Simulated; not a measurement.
Reactions of `[SeH][SiH2][TeH]`.

Isolated molecules relaxed with PBE0-D4/def2-TZVP; ΔE leaves out vibrations. CCSD(T)/CBS is the MP2 limit (def2-TZVPP, def2-QZVPP) plus CCSD(T) − MP2 in def2-TZVPP, frozen cores. This one scheme is used for every species. Functionals use def2-TZVPP. Elements past krypton have def2 core potentials. For Ge, Se, Te outer-core shells are correlated without core-valence functions, which leaves a few kJ/mol of doubt a bond. Scalar relativity is left out up to krypton. Each species was taken in one conformer, which may not be the lowest. Close contacts that the SMILES don't draw, and that count in the energies: Se···Al 2.74 Å in `[OH][Al]([F])[CH2][SeH]`.

| reaction | CCSD(T)/CBS(def2) (kcal/mol) |
| --- | --- |
| `[SeH][SiH2][TeH]` + `C[SiH3]` → `C[SiH2][TeH]` + `[SiH3][SeH]` | -0.1 |
| `[SeH][SiH2][TeH]` + `[CH3][GeH]([SiH3])[Cl]` → `[CH3][GeH]([Cl])[SeH]` + `[SiH3][SiH2][TeH]` | 2.3 |
| `[SeH][SiH2][TeH]` + `C[CH2][AlH2]` → `C[CH2][AlH][TeH]` + `[SiH3][SeH]` | -17.5 |
| `[SeH][SiH2][TeH]` + `C=CN=C` → `C=C/N=C\[SeH]` + `[SiH3][TeH]` | 21.8 |
| `[SeH][SiH2][TeH]` + `CCC` → `CC(C)[TeH]` + `[SiH3][SeH]` | ? |
| `[SeH][SiH2][TeH]` + HCl → `Cl[SiH2][SeH]` + H₂Te | -6.5 |
| `[SeH][SiH2][TeH]` + H₂O → `O[SiH2][TeH]` + H₂Se | -5.6 |
| `[SeH][SiH2][TeH]` + `[OH][Al]([F])[CH2][SiH3]` → `[SiH3][SiH2][TeH]` + `[OH][Al]([F])[CH2][SeH]` | ? |
| `[SeH][SiH2][TeH]` + `NP(O)O` → `OP(O)[SeH]` + `N[SiH2][TeH]` | ? |
| `[SeH][SiH2][TeH]` + `CCCCl` → `ClC[TeH]` + `CC[SiH2][SeH]` | 19.5 |

Fill in the missing values. (An estimate is asked.)

The calculation gave: `[SeH][SiH2][TeH]` + `CCC` → `CC(C)[TeH]` + `[SiH3][SeH]`: +21.8 kcal/mol; `[SeH][SiH2][TeH]` + `[OH][Al]([F])[CH2][SiH3]` → `[SiH3][SiH2][TeH]` + `[OH][Al]([F])[CH2][SeH]`: +26.1 kcal/mol; `[SeH][SiH2][TeH]` + `NP(O)O` → `OP(O)[SeH]` + `N[SiH2][TeH]`: +4.3 kcal/mol.

Largest T1 diagnostic: 0.013, for `NP(O)O`.

Wall times of runs on species here (2 to 12 atoms): CCSD(T)/def2-QZVPP single point (4 runs), 0.95 to 7.5 s each on 2 threads; MP2/def2-QZVPP single point (23 runs), 7.5 to 42 s each on 2 to 4 threads; PBE0-D4/def2-TZVP relaxation (28 runs), 0.65 to 93 s each on 2 to 4 threads; PBE0-D4/def2-TZVP vibrational analysis (24 runs), 0.8 s to 3.3 min each on 2 to 4 threads. They ran on various AMD EPYC, Arm Neoverse and Intel Xeon processors (where recorded). Some hosts were shared with other jobs. The program was a development build.
